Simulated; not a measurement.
Values are calculated unless marked as measured or tabulated.
All-electron atom: U+ in [Rn] 5f4 7d1 (not the ground configuration).

Level of theory: Dirac Kohn-Sham, PBE, spin-unpolarised, spherical densities, finite nucleus; open shells fill j = l - 1/2 first; Fermi nuclear charge, rms radius 5.8571 fm (a radial shooting solver on a logarithmic mesh with Libxc functionals).

Energy parts (eV):
| part | energy |
|---|---|
| total | -763672.32 |
| kinetic | 933758.45 |
| electron-nucleus | -1968949.09 |
| Hartree | 284536.41 |
| exchange-correlation | -13018.08 |

Orbitals (lengths in bohr, moments of r in powers of bohr; <r^-3> diverges for s and p1/2; r(max) is where P^2 peaks):
[
 {"orbital": "1s1/2", "occ.": "2", "eigenvalue (eV)": "-115650.3", "r(max)": "0.008131", "<1/r>": "122.4", "<r^2>": "0.0002621", "<r^-3>": "-"},
 {"orbital": "2s1/2", "occ.": "2", "eigenvalue (eV)": "-21604.48", "r(max)": "0.04858", "<1/r>": "30.96", "<r^2>": "0.003861", "<r^-3>": "-"},
 {"orbital": "2p1/2", "occ.": "2", "eigenvalue (eV)": "-20855.39", "r(max)": "0.03464", "<1/r>": "30.95", "<r^2>": "0.002657", "<r^-3>": "-"},
 {"orbital": "2p3/2", "occ.": "4", "eigenvalue (eV)": "-17028.65", "r(max)": "0.04357", "<1/r>": "22.79", "<r^2>": "0.003822", "<r^-3>": "35330"},
 {"orbital": "3s1/2", "occ.": "2", "eigenvalue (eV)": "-5456.675", "r(max)": "0.1371", "<1/r>": "11.27", "<r^2>": "0.02497", "<r^-3>": "-"},
 {"orbital": "3p1/2", "occ.": "2", "eigenvalue (eV)": "-5110.938", "r(max)": "0.1268", "<1/r>": "11.19", "<r^2>": "0.02241", "<r^-3>": "-"},
 {"orbital": "3p3/2", "occ.": "4", "eigenvalue (eV)": "-4229.300", "r(max)": "0.1446", "<1/r>": "9.030", "<r^2>": "0.02853", "<r^-3>": "8763"},
 {"orbital": "3d3/2", "occ.": "4", "eigenvalue (eV)": "-3673.284", "r(max)": "0.1112", "<1/r>": "8.934", "<r^2>": "0.02141", "<r^-3>": "1559"},
 {"orbital": "3d5/2", "occ.": "6", "eigenvalue (eV)": "-3494.332", "r(max)": "0.1159", "<1/r>": "8.498", "<r^2>": "0.02304", "<r^-3>": "1200"},
 {"orbital": "4s1/2", "occ.": "2", "eigenvalue (eV)": "-1393.272", "r(max)": "0.3051", "<1/r>": "4.831", "<r^2>": "0.1158", "<r^-3>": "-"},
 {"orbital": "4p1/2", "occ.": "2", "eigenvalue (eV)": "-1236.492", "r(max)": "0.3009", "<1/r>": "4.724", "<r^2>": "0.1155", "<r^-3>": "-"},
 {"orbital": "4p3/2", "occ.": "4", "eigenvalue (eV)": "-1006.686", "r(max)": "0.3354", "<1/r>": "3.983", "<r^2>": "0.1430", "<r^-3>": "2310"},
 {"orbital": "4d3/2", "occ.": "4", "eigenvalue (eV)": "-754.7138", "r(max)": "0.3232", "<1/r>": "3.802", "<r^2>": "0.1425", "<r^-3>": "385.4"},
 {"orbital": "4d5/2", "occ.": "6", "eigenvalue (eV)": "-712.4296", "r(max)": "0.3331", "<1/r>": "3.650", "<r^2>": "0.1513", "<r^-3>": "288.7"},
 {"orbital": "4f5/2", "occ.": "6", "eigenvalue (eV)": "-381.3543", "r(max)": "0.2835", "<1/r>": "3.382", "<r^2>": "0.1453", "<r^-3>": "71.14"},
 {"orbital": "4f7/2", "occ.": "8", "eigenvalue (eV)": "-370.3418", "r(max)": "0.2878", "<1/r>": "3.325", "<r^2>": "0.1496", "<r^-3>": "66.58"},
 {"orbital": "5s1/2", "occ.": "2", "eigenvalue (eV)": "-312.5679", "r(max)": "0.6347", "<1/r>": "2.140", "<r^2>": "0.4997", "<r^-3>": "-"},
 {"orbital": "5p1/2", "occ.": "2", "eigenvalue (eV)": "-251.6294", "r(max)": "0.6530", "<1/r>": "2.029", "<r^2>": "0.5433", "<r^-3>": "-"},
 {"orbital": "5p3/2", "occ.": "4", "eigenvalue (eV)": "-197.4403", "r(max)": "0.7250", "<1/r>": "1.754", "<r^2>": "0.6743", "<r^-3>": "542.2"},
 {"orbital": "5d3/2", "occ.": "4", "eigenvalue (eV)": "-107.9182", "r(max)": "0.7847", "<1/r>": "1.529", "<r^2>": "0.8622", "<r^-3>": "74.27"},
 {"orbital": "5d5/2", "occ.": "6", "eigenvalue (eV)": "-99.9202", "r(max)": "0.8085", "<1/r>": "1.471", "<r^2>": "0.9201", "<r^-3>": "54.79"},
 {"orbital": "5f5/2", "occ.": "4", "eigenvalue (eV)": "-9.5870", "r(max)": "1.070", "<1/r>": "0.8853", "<r^2>": "3.016", "<r^-3>": "5.248"},
 {"orbital": "5f7/2", "occ.": "0", "eigenvalue (eV)": "-8.8287", "r(max)": "1.094", "<1/r>": "0.8564", "<r^2>": "3.274", "<r^-3>": "4.709"},
 {"orbital": "6s1/2", "occ.": "2", "eigenvalue (eV)": "-53.6416", "r(max)": "1.362", "<1/r>": "0.8913", "<r^2>": "2.485", "<r^-3>": "-"},
 {"orbital": "6p1/2", "occ.": "2", "eigenvalue (eV)": "-36.4004", "r(max)": "1.491", "<1/r>": "0.7849", "<r^2>": "3.148", "<r^-3>": "-"},
 {"orbital": "6p3/2", "occ.": "4", "eigenvalue (eV)": "-27.9260", "r(max)": "1.692", "<1/r>": "0.6715", "<r^2>": "4.120", "<r^-3>": "81.02"},
 {"orbital": "7d3/2", "occ.": "1", "eigenvalue (eV)": "-3.4234", "r(max)": "7.528", "<1/r>": "0.1579", "<r^2>": "69.85", "<r^-3>": "0.7343"},
 {"orbital": "7d5/2", "occ.": "0", "eigenvalue (eV)": "-3.3424", "r(max)": "7.693", "<1/r>": "0.1562", "<r^2>": "72.36", "<r^-3>": "0.5782"}
]

The highest occupied level is 7d3/2 at -3.423 eV. The configuration is held as typed, so some empty levels lie below it. Summed over all electrons, <r^2> = 128.5 bohr^2, which gives a Langevin (diamagnetic) susceptibility term of -102 x 10^-6 cm^3/mol. The electron density at the nucleus is 6.135e+06 e/bohr^3. The density falls to 0.001 e/bohr^3 at r = 3.88 bohr.

Cost: the run behind this took 0.19 s of wall time on one thread (processor not recorded).
